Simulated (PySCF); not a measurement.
Isomers of C9H7N3.

All values: PBE0/pcSseg-1 (PySCF) at GFN2-xTB geometries, gas phase, one conformer each.

**Question.** Rank by the lowest Hirshfeld charge on any atom, lowest value first.
A. `[cH:1]1[cH:2][cH:3][c:4](-[c:5]2[cH:6][n:7][cH:8][n:9][n:10]2)[cH:11][cH:12]1` with C3–C4–C5–C6 180°
B. `[cH:1]1[cH:2][cH:3][c:4](-[c:5]2[n:6][cH:7][n:8][cH:9][n:10]2)[cH:11][cH:12]1` with C3–C4–C5–N6 180°
C. `[cH:1]1[cH:2][cH:3][c:4](-[c:5]2[cH:6][cH:7][n:8][n:9][n:10]2)[cH:11][cH:12]1` with C3–C4–C5–C6 0°
D. `CN1N=C(C#N)C2=CC=CC=C21`

**Answer.** D (-0.214 e), B (-0.178 e), A (-0.146 e), C (-0.114 e).

**Question.** Rank by dipole moment, lowest first.
A. `[cH:1]1[cH:2][cH:3][c:4](-[c:5]2[cH:6][n:7][n:8][n:9][cH:10]2)[cH:11][cH:12]1` with C3–C4–C5–C6 143°
B. `[cH:1]1[cH:2][cH:3][c:4](-[c:5]2[n:6][cH:7][n:8][cH:9][n:10]2)[cH:11][cH:12]1` with C3–C4–C5–N6 180°
C. `CN1N=C(C#N)C2=CC=CC=C21`
D. `[cH:1]1[cH:2][cH:3][c:4](-[c:5]2[cH:6][cH:7][n:8][n:9][n:10]2)[cH:11][cH:12]1` with C3–C4–C5–C6 0°
E. `[cH:1]1[cH:2][cH:3][c:4](-[c:5]2[cH:6][n:7][cH:8][n:9][n:10]2)[cH:11][cH:12]1` with C3–C4–C5–C6 180°

**Answer.** B (1.42 D), E (2.96 D), D (5.36 D), A (6.32 D), C (6.55 D).

**Question.** Rank by the highest Hirshfeld charge on any atom, highest value first.
A. `[cH:1]1[cH:2][cH:3][c:4](-[c:5]2[n:6][cH:7][n:8][cH:9][n:10]2)[cH:11][cH:12]1` with C3–C4–C5–N6 180°
B. `CN1N=C(C#N)C2=CC=CC=C21`
C. `[cH:1]1[cH:2][cH:3][c:4](-[c:5]2[cH:6][n:7][n:8][n:9][cH:10]2)[cH:11][cH:12]1` with C3–C4–C5–C6 143°

**Answer.** A (+0.136 e), B (+0.074 e), C (+0.064 e).

All values together:

| SMILES | μ (D) | HOMO (eV) | LUMO (eV) | lowest IAO charge (e) | highest IAO charge (e) | lowest Hirshfeld charge (e) | highest Hirshfeld charge (e) |
| --- | --- | --- | --- | --- | --- | --- | --- |
| c1ccc(-c2ccnnn2)cc1 | 5.36 | -7.00 | -2.23 | -0.180 (N) | +0.181 (H) | -0.114 (N) | +0.071 (C) |
| Cn1nc(C#N)c2ccccc21 | 6.55 | -6.93 | -1.63 | -0.316 (C) | +0.187 (H) | -0.214 (N) | +0.074 (C) |
| c1ccc(-c2cnnnc2)cc1 | 6.32 | -7.10 | -2.20 | -0.161 (N) | +0.170 (H) | -0.106 (N) | +0.064 (H) |
| c1ccc(-c2ncncn2)cc1 | 1.42 | -7.46 | -2.09 | -0.332 (N) | +0.275 (C) | -0.178 (N) | +0.136 (C) |
| c1ccc(-c2cncnn2)cc1 | 2.96 | -6.83 | -2.15 | -0.263 (N) | +0.178 (H) | -0.146 (N) | +0.071 (C) |

Conformers: `[cH:1]1[cH:2][cH:3][c:4](-[c:5]2[cH:6][cH:7][n:8][n:9][n:10]2)[cH:11][cH:12]1` with C3–C4–C5–C6 0°; `[cH:1]1[cH:2][cH:3][c:4](-[c:5]2[cH:6][n:7][n:8][n:9][cH:10]2)[cH:11][cH:12]1` with C3–C4–C5–C6 143°; `[cH:1]1[cH:2][cH:3][c:4](-[c:5]2[n:6][cH:7][n:8][cH:9][n:10]2)[cH:11][cH:12]1` with C3–C4–C5–N6 180°; `[cH:1]1[cH:2][cH:3][c:4](-[c:5]2[cH:6][n:7][cH:8][n:9][n:10]2)[cH:11][cH:12]1` with C3–C4–C5–C6 180°.

Cost: 5 timed runs behind this (PBE0/pcSseg-1 NMR shielding; inputs of 19 atoms) needed 37 to 96 s of wall time each (median 58 s), on one thread of Arm Neoverse V1 or Arm Neoverse V2 (where recorded). Some hosts were shared, so the times are rough.
